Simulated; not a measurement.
Ionisation of the protactinium ion Pa3+, [Rn] 5f2, to [Rn] 5f1 as the strength of local exchange is varied. Calculated with a radial shooting solver on a logarithmic mesh with Libxc functionals: Dirac Kohn-Sham, Slater X-alpha exchange (alpha = 2/3 is LDA exchange), no correlation, spin-unpolarised, spherical densities, point nucleus; open shells are shared between the two j in proportion to 2j + 1.

alpha,E(Pa3+) (hartree),exchange (hartree),IE (eV),-e of the level emptied (eV),<r> of it (bohr)
0.57,-27212.8865,-379.5842,27.255,20.521 (5f7/2),1.579
0.667,-27277.5593,-445.2374,29.394,22.432 (5f7/2),1.524
0.708,-27304.9415,-473.0797,30.326,23.272 (5f7/2),1.503
0.773,-27348.4084,-517.3318,31.835,24.640 (5f7/2),1.472
0.799,-27365.8145,-535.0711,32.450,25.200 (5f7/2),1.460
0.851,-27400.6597,-570.6154,33.699,26.339 (5f7/2),1.438

NIST Atomic Spectra Database: 30.9 +/- 0.4 eV (semi-empirical). The Delta-SCF value meets it near alpha = 0.73. Spin polarisation and multiplet splitting are left out, so open shells lie too high by an amount that depends on their filling. Sharing an open shell by 2j + 1 raises it above the true ground level by a part of the spin-orbit splitting, which enters the differences from NIST.

Beside tabulated values, note that spin-unpolarised runs miss the spin-polarisation part of the exchange energy of open shells.

Timing: 12 timed runs behind this needed 0.22 to 0.23 s of wall time each (median 0.23 s), on one thread (processor not recorded).
